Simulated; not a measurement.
Program: an electronic-structure code.

The input (input.yaml):

```yaml
crystal:
  periodic: [false, false, false]
  atoms:
    - { symbol: Si, position_ang: [-0.177648, -0.041032, 0.11101] }
    - { symbol: O, position_ang: [0.099411, 0.152602, 1.708019] }
    - { symbol: H, position_ang: [-0.563221, 0.615541, 2.228121] }
    - { symbol: F, position_ang: [1.190603, -0.609698, -0.494767] }
    - { symbol: F, position_ang: [-0.506731, 1.354349, -0.599396] }
    - { symbol: O, position_ang: [-1.423211, -1.026898, -0.24131] }
    - { symbol: C, position_ang: [-1.541606, -2.367611, 0.169842] }
    - { symbol: H, position_ang: [-1.396647, -2.475556, 1.259185] }
    - { symbol: H, position_ang: [-2.551851, -2.721831, -0.082606] }
    - { symbol: H, position_ang: [-0.808701, -3.011466, -0.345499] }
magnetization:
  spin_polarized: true
  initial_magnetization: 1
basis:
  gaussian: { orbitals: def2-SVP }
hamiltonian:
  xc: pbe0
  dispersion: d4
md:
  timestep: 0.5
  n_steps: 25
  ensemble: nvt_langevin
  temperature: 700.0
  initial_velocities: maxwell_boltzmann
  seed: 922566
  friction: 0.005
```

Launched with:

```bash
$ dft run input.yaml --threads 4 --pin off --max-ram 5120MiB --backend cpu --events-out ev --progress --plain --runs-dir out
```

What happens when this is run?

The input was rejected before any iteration.

```
Error: a molecule whose nuclei and cores have a total charge of 58 cannot have a net charge of 0 together with 1 unpaired electrons
```

Run time: the PBE0-D4/def2-SVP dynamics run behind this (10 atoms in its input) lasted 0.03 s of wall time on 4 threads of Arm Neoverse V1. The host was shared, and the program was a development build.
